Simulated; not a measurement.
Mc, configuration [Rn] 5f14 6d9 7s2 7p3 6f1 (a chosen configuration; the ground configuration is not known).

Calculated with a radial shooting solver on a logarithmic mesh with Libxc functionals: non-relativistic Kohn-Sham, exchange-only PBE, spin-polarised, spherical densities, point nucleus; open shells are filled with parallel spins first (spin-orbit coupling, left out, can overturn this in heavy ions); relativity is left out, which matters for an element this heavy.

Energy parts (hartree):
part                    energy
total              -43580.7605
kinetic             43580.7605
electron-nucleus  -103172.4927
Hartree             16628.6763
exchange             -617.7046

Orbitals (lengths in bohr, moments of r in powers of bohr; r(max) is where P^2 peaks):
orbital,occ.,eigenvalue (hartree),<r^2>,r(max)
1s up,1,-5868.149,0.0002302,0.008725
1s down,1,-5868.148,0.0002302,0.008725
2s up,1,-1065.839,0.003478,0.04693
2s down,1,-1065.837,0.003478,0.04693
2p up,3,-1038.671,0.002539,0.03622
2p down,3,-1038.668,0.002539,0.03622
3s up,1,-290.4144,0.02027,0.1251
3s down,1,-290.4128,0.02027,0.1251
3p up,3,-276.4584,0.01830,0.1167
3p down,3,-276.4567,0.01830,0.1167
3d up,5,-250.3580,0.01357,0.09015
3d down,5,-250.3558,0.01357,0.09015
4s up,1,-83.78091,0.08450,0.2654
4s down,1,-83.77854,0.08450,0.2654
4p up,3,-76.84403,0.08302,0.2607
4p down,3,-76.84146,0.08302,0.2607
4d up,5,-63.78675,0.07835,0.2465
4d down,5,-63.78384,0.07835,0.2465
4f up,7,-45.35349,0.06595,0.2011
4f down,7,-45.35075,0.06594,0.2011
5s up,1,-21.61135,0.3151,0.5156
5s down,1,-21.60627,0.3151,0.5157
5p up,3,-18.52325,0.3295,0.5224
5p down,3,-18.51803,0.3295,0.5224
5d up,5,-12.88117,0.3643,0.5359
5d down,5,-12.87536,0.3642,0.5359
5f up,7,-5.56145,0.4580,0.5613
5f down,7,-5.55342,0.4572,0.5613
6s up,1,-4.19990,1.303,1.020
6s down,1,-4.17005,1.299,1.019
6p up,3,-3.11677,1.497,1.074
6p down,3,-3.08459,1.491,1.073
6d up,5,-1.35378,2.220,1.229
6d down,4,-1.31322,2.183,1.227
6f up,1,-0.01265,293.4,14.08
7s up,1,-0.60570,7.372,2.304
7s down,1,-0.51864,7.395,2.269
7p up,3,-0.36803,10.23,2.637

The highest occupied level is 6f up at -0.344 eV. The spin density at the nucleus is -2.652 e/bohr^3 (1s -0.125, 2s -0.042, 3s -0.060, 4s -0.011, 5s 0.179, 6s -1.046, 7s -1.548). Summed over all electrons, <r^2> = 385.6 bohr^2, which gives a Langevin (diamagnetic) susceptibility term of -305 x 10^-6 cm^3/mol. The density falls to 0.001 e/bohr^3 at r = 4.80 bohr. Virial ratio -V/T = 2.00000.

Empty levels of this run are not shown, since the potential may be unsettled where no density lies.

Cost: the run behind this needed 1.2 s of wall time on one thread (processor not recorded).
